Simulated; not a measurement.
Computed with an electronic-structure code on PBE0-D4/def2-TZVP structures; ΔE is electronic, products minus reactants. CCSD(T)/CBS adds triple-zeta CCSD(T) − MP2 to the extrapolated MP2 energy (def2 sets, frozen cores). DFT in def2-TZVPP. Elements past krypton have def2 core potentials. For Nb, Sc outer-core shells are correlated without core-valence functions, which leaves a few kJ/mol of doubt a bond. Scalar relativity is left out up to krypton. Each species was taken in one conformer, which may not be the lowest.

Reaction (redistribution): `[CH3][Sc]([NH2])[NH2]` + `[F][Nb]([F])(=[S])[Cl]` → `[NH2][Sc]([NH2])[F]` + `[CH3][Nb]([F])(=[S])[Cl]`

CCSD(T)/CBS gives -21.5 kcal/mol.

(1) Another level gave -20.6 kcal/mol. Which?
A. LC-ωPBE/def2-TZVPP
B. MP2/def2-TZVPP
C. BHLYP/def2-TZVPP
D. revPBE/def2-TZVPP

Largest T1 diagnostic among the species: 0.023, so the coupled-cluster value is less sure than usual.

Answers

(1) A. LC-ωPBE -20.6, MP2/def2-TZVPP -23.2, BHLYP -21.6, revPBE -19.4 kcal/mol.

From r2SCAN to r2SCAN0 (25 % exact exchange), in def2-TZVPP and without D4, ΔE moves by −1.0 kcal/mol. At CCSD(T), def2-SVP lies −1.7 kcal/mol from the extrapolated value and def2-TZVPP −0.8 kcal/mol.

CCSD(T)/CBS has its own doubt, a few kJ/mol and more with outer-core shells, so smaller differences from it don't rank the levels.

Wall-clock times of runs on species here (5 to 11 atoms): LC-wPBE/def2-TZVPP single point, 2.9 s on 4 threads; CCSD(T)/def2-TZVPP single point (4 runs), 69 s to 4.5 min each on 2 to 4 threads. They ran on Arm Neoverse V1 or Arm Neoverse V2 (where recorded). Some hosts were shared, and the program was a development build.
